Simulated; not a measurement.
Results of a calculation; reference values are marked as such.
Trend from Rf4+ to Hs4+: ionisation energy by Delta-SCF between NIST ground configurations, and size. Level of theory: Dirac Kohn-Sham, PBE, spin-unpolarised, spherical densities, point nucleus; open shells fill j = l - 1/2 first (a radial shooting solver on a logarithmic mesh with Libxc functionals).

species  configuration  configuration of the ion  IE (eV)  NIST (eV)       kind   -e(HOMO) (eV)  outermost  <r> outermost (bohr)  r at 0.001 e/bohr^3 (bohr)
Rf4+         [Rn] 5f14                 [Rn] 5f13   63.757         64     theory  54.390 (5f7/2)      6p3/2                  1.49                        3.07
Db4+     [Rn] 5f14 6d1                 [Rn] 5f14   44.808         43     theory  38.983 (6d3/2)      6d3/2                  1.91                        3.25
Sg4+     [Rn] 5f14 6d2             [Rn] 5f14 6d1   47.020       47.2  semi-emp.  41.046 (6d3/2)      6d3/2                  1.84                        3.34
Bh4+     [Rn] 5f14 6d3             [Rn] 5f14 6d2   49.215       49.0  semi-emp.  43.092 (6d3/2)      6d3/2                  1.78                        3.38
Hs4+     [Rn] 5f14 6d4             [Rn] 5f14 6d3   51.393       51.2  semi-emp.  45.118 (6d3/2)      6d3/2                  1.72                        3.38

Reference values: NIST Atomic Spectra Database (exp. = measured, semi-emp. = semi-empirical, theory = theoretical value adopted there). Spin polarisation and multiplet splitting are left out, so open shells lie too high by an amount that depends on their filling.

Beside tabulated values, note that spin-unpolarised runs miss the spin-polarisation part of the exchange energy of open shells.

Timing: 10 timed runs behind this needed 0.23 to 0.26 s of wall time each (median 0.25 s), on one thread (processor not recorded).
